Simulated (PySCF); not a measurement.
**Finite-field polarisability of Cl²⁺ (chlorine, charge +2)**

[Ne] 3s2 3p3, high-spin 4S determinant. All numbers are calculated (PySCF 2.14, scalar relativity by spin-free X2C-1e, in ANO-RCC-VTZP (5s4p2d1f, 34 functions)). Frozen: [Ne]. Energy changes in a uniform field (μhartree):

```json
{"axis": "x", "F (au)": "0.0058", "HF": "-99.532", "MP2": "-96.066", "CCSD": "-95.739", "CCSD(T)": "-95.598"}
{"axis": "x", "F (au)": "0.0116", "HF": "-398.147", "MP2": "-384.289", "CCSD": "-382.989", "CCSD(T)": "-382.425"}
```

(1) Derive α along x at CCSD(T) from the two fields.

(2) And the mean polarisability at each level?

The basis has no added diffuse functions, which lowers α.

Answers

(1) With ΔE = −αF²/2 − γF⁴/24, α = −(16 ΔE(F) − ΔE(2F))/(6F²) = 5.683 bohr³.

(2) HF 5.917, MP2 5.711, CCSD 5.692, CCSD(T) 5.683 bohr³.
